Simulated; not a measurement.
Compare A (`B/C=C/CC`) with its isomer B (`C=C(C)BC`).

Program: an electronic-structure code. Geometries: PBE0-D4/def2-TZVP. ΔE: electronic, gas phase. CBS: MP2 limit from def2 TZ/QZ plus the TZ coupled-cluster correction, frozen cores. DFT in def2-TZVPP. B3LYP here is the variant with VWN-RPA as its local correlation; programs differ in this. One conformer a species, not always the lowest.

Problem. Which is lower in electronic energy at CCSD(T)/CBS, and by how much? (Estimate.)

Solution. The program gave: B, by 40.8 kJ/mol.

Problem. Give E(B) − E(A) in kJ/mol with PBE-D4, B3LYP-D4, MP2/def2-TZVPP, CCSD/def2-TZVPP, B2PLYP, CCSD(T)/def2-TZVPP, r2SCAN-D4. (Estimate.)

Solution. Computed: PBE-D4 -42.9, B3LYP-D4 -40.2, MP2/def2-TZVPP -40.0, CCSD/def2-TZVPP -39.1, B2PLYP -38.4, CCSD(T)/def2-TZVPP -40.0, r2SCAN-D4 -43.2. None reverses the order clearly.

Largest T1 diagnostic: 0.010.

In def2-TZVPP, CCSD(T) changes the Hartree–Fock value by −10.1 kJ/mol (the triples alone add −0.9 kJ/mol) and MP2 changes it by −10.1 kJ/mol.

Wall-clock times of runs on species here (14 atoms): PBE-D4/def2-TZVPP single point (2 runs), 1.1 to 2.5 s each; CCSD(T)/def2-TZVPP single point (2 runs), 51 s to 3 min each. They ran on 4 threads of AMD EPYC 9R45 or Arm Neoverse V2. The hosts were shared, and the program was a development build.
